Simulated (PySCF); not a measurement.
# Atomic charges against the basis set

Species: C4H3NO2S.
Bonds: O1–N2 (double), N2–O3, N2–C4, C4–C5 (aromatic), C5–C6 (aromatic), C6–C7 (aromatic), C7–S8 (aromatic), C4–S8 (aromatic). Hydrogens: H9 on C5; H10 on C6; H11 on C7.

PBE0 throughout (PySCF), one geometry, spherical d and f functions. Isolated species at its PBE0-D3(BJ)/def2-SVP geometry, gas phase. Atoms taken as equivalent share a column and are averaged. The first 7 of 10 kinds of atom are listed.

Mulliken charges (e):

```json
{"basis": "cc-pVDZ", "functions": "131", "O1/O3": "-0.255", "N2": "+0.188", "C4": "0.000", "C5": "+0.053", "C6": "+0.040", "C7": "-0.139", "S8": "+0.233"}
{"basis": "def2-SVP", "functions": "131", "O1/O3": "-0.255", "N2": "+0.248", "C4": "-0.042", "C5": "+0.037", "C6": "-0.010", "C7": "-0.097", "S8": "+0.186"}
{"basis": "aug-cc-pVDZ", "functions": "215", "O1/O3": "-0.717", "N2": "+0.578", "C4": "+0.468", "C5": "+0.702", "C6": "+0.590", "C7": "-0.071", "S8": "+0.439"}
{"basis": "def2-TZVP", "functions": "272", "O1/O3": "-0.315", "N2": "+0.443", "C4": "+0.016", "C5": "-0.158", "C6": "-0.141", "C7": "-0.144", "S8": "+0.135"}
{"basis": "cc-pVTZ", "functions": "286", "O1/O3": "-0.278", "N2": "+0.348", "C4": "-0.002", "C5": "-0.101", "C6": "-0.152", "C7": "-0.129", "S8": "+0.148"}
{"basis": "IGLO-III", "functions": "319", "O1/O3": "-0.215", "N2": "+0.207", "C4": "-0.068", "C5": "-0.120", "C6": "-0.111", "C7": "-0.224", "S8": "+0.397"}
```

IAO charges (e):

```
      basis  functions   O1/O3      N2      C4      C5      C6      C7      S8
    cc-pVDZ        131  -0.383  +0.575  -0.139  -0.148  -0.175  -0.294  +0.406
   def2-SVP        131  -0.385  +0.575  -0.139  -0.145  -0.171  -0.290  +0.408
aug-cc-pVDZ        215  -0.398  +0.589  -0.137  -0.148  -0.179  -0.295  +0.412
  def2-TZVP        272  -0.398  +0.591  -0.146  -0.147  -0.177  -0.305  +0.431
    cc-pVTZ        286  -0.396  +0.590  -0.141  -0.148  -0.178  -0.302  +0.421
   IGLO-III        319  -0.398  +0.588  -0.145  -0.148  -0.179  -0.306  +0.434
```

Hirshfeld charges (e):

```json
{"basis": "cc-pVDZ", "functions": "131", "O1/O3": "-0.195", "N2": "+0.240", "C4": "-0.020", "C5": "-0.048", "C6": "-0.058", "C7": "-0.059", "S8": "+0.138"}
{"basis": "def2-SVP", "functions": "131", "O1/O3": "-0.204", "N2": "+0.248", "C4": "-0.018", "C5": "-0.051", "C6": "-0.061", "C7": "-0.060", "S8": "+0.153"}
{"basis": "aug-cc-pVDZ", "functions": "215", "O1/O3": "-0.193", "N2": "+0.212", "C4": "-0.018", "C5": "-0.050", "C6": "-0.065", "C7": "-0.065", "S8": "+0.159"}
{"basis": "def2-TZVP", "functions": "272", "O1/O3": "-0.195", "N2": "+0.217", "C4": "-0.016", "C5": "-0.048", "C6": "-0.062", "C7": "-0.062", "S8": "+0.152"}
{"basis": "cc-pVTZ", "functions": "286", "O1/O3": "-0.194", "N2": "+0.223", "C4": "-0.016", "C5": "-0.048", "C6": "-0.061", "C7": "-0.062", "S8": "+0.145"}
{"basis": "IGLO-III", "functions": "319", "O1/O3": "-0.195", "N2": "+0.210", "C4": "-0.018", "C5": "-0.051", "C6": "-0.065", "C7": "-0.065", "S8": "+0.171"}
```

ESP-fitted charges (e):

| basis | functions | O1/O3 | N2 | C4 | C5 | C6 | C7 | S8 |
| --- | --- | --- | --- | --- | --- | --- | --- | --- |
| cc-pVDZ | 131 | -0.402 | +0.759 | -0.166 | -0.040 | -0.235 | -0.200 | +0.120 |
| def2-SVP | 131 | -0.422 | +0.791 | -0.148 | -0.044 | -0.248 | -0.174 | +0.108 |
| aug-cc-pVDZ | 215 | -0.393 | +0.671 | -0.044 | -0.093 | -0.227 | -0.229 | +0.105 |
| def2-TZVP | 272 | -0.405 | +0.707 | -0.063 | -0.089 | -0.236 | -0.213 | +0.108 |
| cc-pVTZ | 286 | -0.399 | +0.713 | -0.088 | -0.071 | -0.236 | -0.199 | +0.104 |
| IGLO-III | 319 | -0.395 | +0.675 | -0.051 | -0.095 | -0.224 | -0.232 | +0.119 |

Question: Which scheme is steadiest as the basis changes?

Answer: Largest range over the bases for any column: IAO 0.03 e, Hirshfeld 0.04 e, ESP-fitted 0.12 e, Mulliken 0.86 e. IAO and Hirshfeld charges move least and Mulliken charges most, counted in e.

Question: How much do the charges still move between the two largest bases, cc-pVTZ and IGLO-III?

Answer: At most, over all atoms: Mulliken 0.248 e, IAO 0.013 e, Hirshfeld 0.026 e, ESP-fitted 0.037 e.

Question: What do the same runs give for the total energy, the frontier levels and the dipole moment?

Answer: 
| basis | energy (Eh) | HOMO (eV) | LUMO (eV) | μ (D) |
| --- | --- | --- | --- | --- |
| cc-pVDZ | -757.0089 | -7.71 | -2.41 | 4.55 |
| def2-SVP | -756.5861 | -7.86 | -2.54 | 4.69 |
| aug-cc-pVDZ | -757.0368 | -7.85 | -2.73 | 4.85 |
| def2-TZVP | -757.1340 | -7.84 | -2.66 | 4.81 |
| cc-pVTZ | -757.1227 | -7.80 | -2.58 | 4.70 |
| IGLO-III | -757.1332 | -7.83 | -2.69 | 4.81 |

The dipole is fixed by the density alone, so its range of 0.30 D shows that the density itself changes with the basis, not only its division among atoms.

Wall times with 11 atoms in the input: PBE0/def2-SVP NMR shielding, 12 s; PBE0/cc-pVDZ NMR shielding, 13 s; PBE0/aug-cc-pVDZ NMR shielding, 28 s; PBE0/def2-TZVP NMR shielding, 38 s; PBE0/cc-pVTZ NMR shielding, 43 s; PBE0/IGLO-III NMR shielding, 47 s. They ran on one thread of Arm Neoverse V1. Each time covers all that its run computed. The hosts were shared, so the times are rough.
